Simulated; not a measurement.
The numbers below are computed, except where a source is named.
Question: Coulomb parameter of the 5d shell of the platinum ion Pt3+ in the model configuration [Xe] 4f14 5d6 6p1, as a second difference U = [E(n + 0.5) + E(n - 0.5) - 2 E(n)] / (0.5)^2 with all orbitals relaxed. "Bare": the charge of the atom changes with n. "Screened": the 6p shell takes up the change at fixed total charge, which measures U(5d,5d) + U(6p,6p) - 2 U(5d,6p). Level of theory: Dirac Kohn-Sham, PBEsol, spin-unpolarised, spherical densities, point nucleus; open shells are shared between the two j in proportion to 2j + 1 (a radial shooting solver on a logarithmic mesh with Libxc functionals). Estimate both.

Answer: U(bare) = 13.603 eV, U(screened by 6p) = 2.206 eV.

Run times: 5 timed runs behind this took 0.16 to 0.19 s of wall time each (median 0.18 s), on one thread (processor not recorded).
